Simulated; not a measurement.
The numbers below are computed, except where a source is named.
Sg+, configuration [Rn] 5f14 6d4.5 7s0.5 (fractional occupations, a model configuration). Level of theory: scalar-relativistic Kohn-Sham, r2SCAN, spin-unpolarised, spherical densities, finite nucleus; meta-GGA in the generalised Kohn-Sham scheme; Fermi nuclear charge, rms radius 5.97 fm (estimated from 0.836 A^(1/3) + 0.57 fm) (a radial shooting solver on a logarithmic mesh with Libxc functionals).

Unscreened Slater integrals over Kohn-Sham orbitals (hartree).

F0(6d,6d): 0.40867
F2(6d,6d): 0.21116
F4(6d,6d): 0.13860
F0(6d,7s): 0.34782
G2(6d,7s): 0.13471
F0(6d,5f): 0.52274
F2(6d,5f): 0.14465
F4(6d,5f): 0.070721
G1(6d,5f): 0.058028
G3(6d,5f): 0.047839
G5(6d,5f): 0.037317
F0(6d,6p): 0.48809
F2(6d,6p): 0.22389
G1(6d,6p): 0.24182
G3(6d,6p): 0.15065
F0(7s,7s): 0.31520
F0(7s,5f): 0.40285
G3(7s,5f): 0.017836
F0(7s,6p): 0.38530
G1(7s,6p): 0.042173
F0(5f,5f): 1.0519
F2(5f,5f): 0.52904
F4(5f,5f): 0.34923
F6(5f,5f): 0.25806
F0(5f,6p): 0.76472
F2(5f,6p): 0.31445
G2(5f,6p): 0.17220
G4(5f,6p): 0.13219
F0(6p,6p): 0.65557
F2(6p,6p): 0.35817

Derived for the open shells (J is the average intra-shell exchange parameter used in DFT+U). 6d: Racah B = F2/49 - 5 F4/441 = 0.002738 hartree, C = 35 F4/441 = 0.01100 hartree, C/B = 4.02, F4/F2 = 0.656, J = (F2 + F4)/14 = 0.02498 hartree.

The run behind this took 0.19 s of wall time on one thread of Intel Xeon Platinum 8488C. The host was shared with other jobs, which can slow a run.
